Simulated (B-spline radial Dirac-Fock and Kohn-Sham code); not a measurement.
**Form factor and incoherent scattering function of Md¹⁸⁺**

System: mendelevium as Md¹⁸⁺, 1s2 2s2 2p6 3s2 3p6 3d10 4s2 4p6 4d10 4f14 5s2 5p6 5d10 5f3 6s2.

Input of the calculation (task.json; shells as n, l, electrons):

```json
{"items": [{
  "Z": 101,
  "q": 18,
  "cfg": [[1, 0, 2], [2, 0, 2], [2, 1, 6], [3, 0, 2], [3, 1, 6], [3, 2, 10], [4, 0, 2], [4, 1, 6], [4, 2, 10], [4, 3, 14], [5, 0, 2], [5, 1, 6], [5, 2, 10], [5, 3, 3], [6, 0, 2]],
  "A": 258,
  "rrms": 5.8921,
  "do": ["scatter"],
  "s": [0.0, 0.05, 0.1, 0.15, 0.2, 0.25, 0.3, 0.35, 0.4, 0.45, 0.5, 0.6, 0.7, 0.8, 0.9, 1.0, 1.1, 1.2, 1.4, 1.6, 1.8, 2.0, 2.5, 3.0, 3.5, 4.0, 5.0, 6.0],
  "pz": [0, 0.1, 0.2, 0.3, 0.4, 0.5, 0.6, 0.8, 1.0, 1.2, 1.4, 1.6, 1.8, 2.0, 2.5, 3.0, 4.0, 5.0, 7.0, 10.0, 15.0, 20.0, 30.0, 40.0, 60.0, 100.0],
  "hv_scatter": [2000, 5000, 8047.8, 10000, 20000, 30000, 100000, 1000000]
}]}
```

Run with: `python xray_run.py task.json out`

Method: Dirac-Fock orbitals of the configuration average with a finite nucleus. Computed with a radial atomic solver. f₀ is the Fourier transform of the spherical electron density, S the Waller-Hartree incoherent function, and s = sin θ/λ. The electron scattering factor follows from the Mott-Bethe formula f_e = 0.023934 Å⁻¹·(Z − f₀)/s².

```csv
s (Å⁻¹),f₀,S,f_e (Å)
0,83.000,0.000,–
0.05,82.692,0.291,175.270
0.1,81.784,1.127,45.990
0.15,80.320,2.408,21.998
0.2,78.367,4.001,13.542
0.25,76.012,5.767,9.569
0.3,73.350,7.594,7.353
0.35,70.480,9.410,5.963
0.4,67.495,11.181,5.012
0.45,64.481,12.903,4.316
0.5,61.506,14.585,3.781
0.6,55.877,17.863,3.000
0.7,50.869,21.030,2.449
0.8,46.546,24.049,2.036
0.9,42.854,26.902,1.718
1,39.686,29.602,1.467
1.1,36.928,32.154,1.267
1.2,34.478,34.547,1.106
1.4,30.220,38.774,0.864
1.6,26.561,42.279,0.696
1.8,23.396,45.257,0.573
2,20.724,47.903,0.480
2.5,16.121,53.678,0.325
3,13.619,58.576,0.232
3.5,11.940,62.540,0.174
4,10.430,65.584,0.135
5,7.747,69.799,0.089
6,5.997,72.677,0.063
```

f₀ starts at the number of electrons, 83, and has fallen to half at s ≈ 0.94 Å⁻¹. The sum of ⟨r²⟩ over the electrons is 16.77 bohr². For an ion f_e diverges as s goes to zero, because of the net charge.
